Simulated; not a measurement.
Results of a calculation; reference values are marked as such.
Correlation energies from several functionals, in hartree. Species: Rg [Rn] 5f14 6d10 7s1; Ca [Ar] 4s2. Level of theory: non-relativistic Kohn-Sham, PBE, spin-polarised, spherical densities, point nucleus (a radial shooting solver on a logarithmic mesh with Libxc functionals). Every spin shell is full or empty, so the densities are truly spherical. Functionals are evaluated on that one density, not self-consistently.

| functional | Rg | Ca |
|---|---|---|
| PW92 | -12.087 | -1.5764 |
| PZ | -12.103 | -1.5739 |
| PBE | -7.3495 | -0.77391 |
| PBEsol | -8.1628 | -0.90015 |
| LYP | -6.1981 | -0.83229 |
| P86 | -8.2115 | -0.88923 |
| PW91 | -7.8488 | -0.84681 |
| AM05 | -11.469 | -1.4325 |
| OP (B88) | -6.1180 | -0.79641 |
| revTPSS | -7.3933 | -0.79925 |
| SCAN | -7.4014 | -0.77301 |
| r2SCAN | -7.4001 | -0.78040 |
| Tao-Mo | -7.2214 | -0.71722 |

Of two timed runs behind this, the shorter needed 0.24 s of wall time and the longer 0.56 s, on one thread (processor not recorded).
